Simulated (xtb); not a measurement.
xtb input (GFN1-xTB):

```bash
xtb mol.xyz --gfn 1 --sp --chrg 0 --uhf 0
```
mol.xyz:
```
13

C     -2.29442262    -0.25118923    -0.06811661
C     -0.88478297     0.32187421    -0.17788405
C      0.18262404    -0.67248626     0.25615442
C      1.59628308    -0.16680473     0.17106325
O      1.91635823     0.93122581    -0.20432106
H     -2.41174289    -1.13901065    -0.69443671
H     -3.04163400     0.47833697    -0.38406558
H     -2.52644178    -0.53997002     0.96000817
H     -0.79692319     1.22553665     0.42908523
H     -0.68363692     0.63387378    -1.20498355
H      0.02375879    -1.00434280     1.29108168
H      0.13676513    -1.59454366    -0.33894931
H      2.37077985    -0.89805065     0.48952652
```

Output:

```
           -------------------------------------------------
          |                Calculation Setup                |
           -------------------------------------------------

           -------------------------------------------------
          |                 G F N 1 - x T B                 |
           -------------------------------------------------

        Reference                      10.1021/acs.jctc.7b00118
      * Hamiltonian:
        H0-scaling (s, p, d)           1.850000    2.250000    2.000000
        zeta-weighting                 0.000000
      * Dispersion:
        s8                             2.400000
        a1                             0.630000
        a2                             5.000000
        s9                             0.000000
      * Repulsion:
        kExp                           1.500000
        rExp                           1.000000
      * Coulomb:
        alpha                          2.000000
        third order                    atomic
        anisotropic                    false
      * Halogen bond correction:
        rad-scale                      1.300000
        damping                        0.440000

          ...................................................
          :                      SETUP                      :
          :.................................................:
          :  # basis functions                  36          :
          :  # atomic orbitals                  36          :
          :  # shells                           26          :
          :  # electrons                        30          :
          :  # halogen bonds                     0          :
          :  max. iterations                   250          :
          :  Hamiltonian                  GFN1-xTB          :
          :  restarted?                      false          :
          :  GBSA solvation                  false          :
          :  PC potential                    false          :
          :  electronic temp.          300.0000000     K    :
          :  accuracy                    1.0000000          :
          :  -> integral cutoff          0.2500000E+02      :
          :  -> integral neglect         0.1000000E-07      :
          :  -> SCF convergence          0.1000000E-05 Eh   :
          :  -> wf. convergence          0.2000000E-04 e    :
          :  Broyden damping             0.4000000          :
          :  net charge                          0          :
          :  unpaired electrons                  0          :
          ...................................................

 iter      E             dE          RMSdq      gap      omega  full diag
   1    -17.5740276 -0.175740E+02  0.785E+00    5.34       0.0  T
   2    -17.6555679 -0.815403E-01  0.472E+00    4.18       1.0  T
   3    -17.6543697  0.119817E-02  0.157E+00    4.50       1.0  T
   4    -17.6600561 -0.568632E-02  0.197E-01    4.24       1.0  T
   5    -17.6603489 -0.292846E-03  0.513E-02    4.31       1.0  T
   6    -17.6603763 -0.273852E-04  0.845E-03    4.29       3.3  T
   7    -17.6603773 -0.102980E-05  0.202E-03    4.30      13.7  T
   8    -17.6603773 -0.172985E-07  0.171E-04    4.30     162.5  T
   9    -17.6603773 -0.985381E-10  0.608E-05    4.30     456.1  T

   *** convergence criteria satisfied after 9 iterations ***

         #    Occupation            Energy/Eh            Energy/eV
      -------------------------------------------------------------
         1        2.0000           -0.7960103             -21.6605
       ...           ...                  ...                  ...
         9        2.0000           -0.5624057             -15.3038
        10        2.0000           -0.5323679             -14.4865
        11        2.0000           -0.5243319             -14.2678
        12        2.0000           -0.5113710             -13.9151
        13        2.0000           -0.4916501             -13.3785
        14        2.0000           -0.4830926             -13.1456
        15        2.0000           -0.4486633             -12.2088 (HOMO)
        16                         -0.2907951              -7.9129 (LUMO)
        17                         -0.1404690              -3.8224
        18                         -0.1340382              -3.6474
        19                         -0.1129918              -3.0747
        20                         -0.1035273              -2.8171
       ...                                ...                  ...
        36                          0.6764553              18.4073
      -------------------------------------------------------------
                  HL-Gap            0.1578683 Eh            4.2958 eV
             Fermi-level           -0.3697292 Eh          -10.0608 eV

 SCC (total)                   0 d,  0 h,  0 min,  0.014 sec
 SCC setup                      ...        0 min,  0.000 sec (  1.038%)
 Dispersion                     ...        0 min,  0.000 sec (  0.634%)
 classical contributions        ...        0 min,  0.000 sec (  0.267%)
 integral evaluation            ...        0 min,  0.004 sec ( 29.283%)
 iterations                     ...        0 min,  0.003 sec ( 22.587%)
 molecular gradient             ...        0 min,  0.006 sec ( 44.387%)
 printout                       ...        0 min,  0.000 sec (  1.668%)

         :::::::::::::::::::::::::::::::::::::::::::::::::::::
         ::                     SUMMARY                     ::
         :::::::::::::::::::::::::::::::::::::::::::::::::::::
         :: total energy             -17.455744295015 Eh    ::
         :: gradient norm              0.022973397235 Eh/a0 ::
         :: HOMO-LUMO gap              4.295814305538 eV    ::
         ::.................................................::
         :: SCC energy               -17.660377331433 Eh    ::
         :: -> electrostatic           0.047021575085 Eh    ::
         :: repulsion energy           0.208490214856 Eh    ::
         :: dispersion energy         -0.003857178438 Eh    ::
         :: halogen bond corr.         0.000000000000 Eh    ::
         :: add. restraining           0.000000000000 Eh    ::
         :: total charge              -0.000000000000 e     ::
         :::::::::::::::::::::::::::::::::::::::::::::::::::::

           -------------------------------------------------
          |                Property Printout                |
           -------------------------------------------------

    * Orbital Energies and Occupations

         #    Occupation            Energy/Eh            Energy/eV
      -------------------------------------------------------------
         1        2.0000           -0.7960103             -21.6605
       ...           ...                  ...                  ...
         3        2.0000           -0.6600547             -17.9610
         4        2.0000           -0.6394461             -17.4002
         5        2.0000           -0.6156859             -16.7537
         6        2.0000           -0.6039342             -16.4339
         7        2.0000           -0.5964541             -16.2303
         8        2.0000           -0.5663319             -15.4107
         9        2.0000           -0.5624057             -15.3038
        10        2.0000           -0.5323679             -14.4865
        11        2.0000           -0.5243319             -14.2678
        12        2.0000           -0.5113710             -13.9151
        13        2.0000           -0.4916501             -13.3785
        14        2.0000           -0.4830926             -13.1456
        15        2.0000           -0.4486633             -12.2088 (HOMO)
        16                         -0.2907951              -7.9129 (LUMO)
        17                         -0.1404690              -3.8224
Note: The following floating-point exceptions are signalling: IEEE_DENORMAL
normal termination of xtb
        18                         -0.1340382              -3.6474
        19                         -0.1129918              -3.0747
        20                         -0.1035273              -2.8171
        21                         -0.1027538              -2.7961
        22                         -0.0617545              -1.6804
        23                         -0.0616531              -1.6777
        24                         -0.0494343              -1.3452
        25                          0.0553043               1.5049
        26                          0.0930332               2.5316
       ...                                ...                  ...
        36                          0.6764553              18.4073
      -------------------------------------------------------------
                  HL-Gap            0.1578683 Eh            4.2958 eV
             Fermi-level           -0.3697292 Eh          -10.0608 eV

  Mulliken/CM5 charges         n(s)   n(p)   n(d)
     1C    -0.08764 -0.23834   1.008  3.080  0.000
     2C    -0.03020 -0.14104   1.022  3.009  0.000
     3C    -0.08532 -0.18857   1.041  3.044  0.000
     4C     0.39238  0.37493   1.051  2.557  0.000
     5O    -0.47010 -0.52744   1.727  4.743  0.000
     6H     0.02802  0.07944   0.972  0.000  0.000
     7H     0.03566  0.08674   0.964  0.000  0.000
     8H     0.02802  0.07944   0.972  0.000  0.000
     9H     0.03887  0.09579   0.961  0.000  0.000
    10H     0.03887  0.09579   0.961  0.000  0.000
    11H     0.04886  0.10434   0.951  0.000  0.000
    12H     0.04886  0.10434   0.951  0.000  0.000
    13H     0.01372  0.07457   0.986  0.000  0.000

Wiberg/Mayer (AO) data.
largest (>0.10) Wiberg bond orders for each atom

 ---------------------------------------------------------------------------
     #   Z sym  total        # sym  WBO       # sym  WBO       # sym  WBO
 ---------------------------------------------------------------------------
     1   6 C    3.996 --     2 C    1.019     6 H    0.988     8 H    0.988
                             7 H    0.986
     2   6 C    3.994 --     1 C    1.019     3 C    1.006     9 H    0.978
                            10 H    0.978
     3   6 C    3.994 --     2 C    1.006     4 C    1.005    12 H    0.950
                            11 H    0.950
     4   6 C    3.848 --     5 O    1.853     3 C    1.005    13 H    0.942
     5   8 O    2.013 --     4 C    1.853
     6   1 H    1.004 --     1 C    0.988
     7   1 H    1.004 --     1 C    0.986
     8   1 H    1.004 --     1 C    0.988
     9   1 H    1.006 --     2 C    0.978
    10   1 H    1.006 --     2 C    0.978
    11   1 H    1.005 --     3 C    0.950
    12   1 H    1.005 --     3 C    0.950
    13   1 H    1.011 --     4 C    0.942
 ---------------------------------------------------------------------------

Topologies differ in total number of bonds
Writing topology from bond orders to xtbtopo.mol

 dipole moment from electron density (au)
     X       Y       Z
  -0.6218  -1.3053   0.4295  total (Debye):    3.834

           -------------------------------------------------
          | TOTAL ENERGY              -17.455744295015 Eh   |
          | GRADIENT NORM               0.022973397235 Eh/α |
          | HOMO-LUMO GAP               4.295814305538 eV   |
           -------------------------------------------------

------------------------------------------------------------------------
------------------------------------------------------------------------
 total:
 SCF:
```
